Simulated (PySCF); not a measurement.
Geometry (Å), atoms numbered from 1 in this order:
```xyz
16

O     2.5537   -1.1182   -0.8661
B     1.9694   -0.0148   -0.3219
O     2.7793    1.0406   -0.0003
C     0.4231   -0.0229   -0.0899
C    -0.2928   -1.2183   -0.1907
C    -1.6611   -1.2550    0.0233
C    -2.3453   -0.0887    0.3359
C    -1.6571    1.1119    0.4329
C    -0.2874    1.1373    0.2232
H     3.5064   -1.0174   -0.9432
H     2.3174    1.7621    0.4294
H     0.2408   -2.1284   -0.4405
H    -2.1980   -2.1936   -0.0554
H    -3.4165   -0.1143    0.5013
H    -2.1887    2.0264    0.6697
H     0.2259    2.0933    0.2909
```

Computed data (PySCF): geometry from PBE0-D3(BJ)/def2-TZVP, B97-2/pcSseg-2 with gauge-including orbitals. A single conformation, equivalent nuclei averaged, relativity neglected, no solvent model.

References, each an isolated molecule treated in the same way: TMS for 13C (185.38 ppm), 1H (31.64 ppm); H2O for 17O (327.66 ppm); 11B (99.77 ppm) vs BF3·OEt2.

```tsv
atoms	nucleus	count	δ (ppm)
H10/H11	1H	2	4.30
C7	13C	1	138.2
H13/H15	1H	2	7.68
B2	11B	1	26.7
H12/H16	1H	2	?
C6/C8	13C	2	134.5
C4	13C	1	137.2
H14	1H	1	?
C5/C9	13C	2	140.9
O1/O3	17O	2	?
```

Question: Fill in the missing shifts.

Answer: 
- H12/H16: 8.08 ppm, hydrogen on an aromatic CH; the ring current deshields protons in the ring plane
- H14: 7.76 ppm, hydrogen on an aromatic CH; ring-current deshielding
- O1/O3: 102.1 ppm, oxygen bonded to B, H

Exchangeable OH/NH protons stand at their gas-phase positions; hydrogen bonding in a real sample shifts them, mostly to higher δ. A carbon bonded to boron is broadened by the quadrupolar boron nucleus and is often missing from a measured spectrum. Shifts are as computed. Against solution values, carbons near 30 ppm lie about +3 ppm off and those near 130 ppm about +7 ppm. Of 1309 compounds with measured shifts, 239 miss one by over three times the rms of a fit or turn the order of signals round; such compounds aren't used in these exercises. Experimental scales use liquid or dissolved standards, which lie at an offset from isolated H2O (liquid H2O: subtract about 36 ppm).

The B97-2/pcSseg-2 NMR shielding run behind this (16 atoms in its input) needed 2.9 min (wall time) on 2 threads of Intel Xeon at 2.5 GHz, with a peak memory of 2.7 GiB. The host was shared with other jobs, which can slow a run.
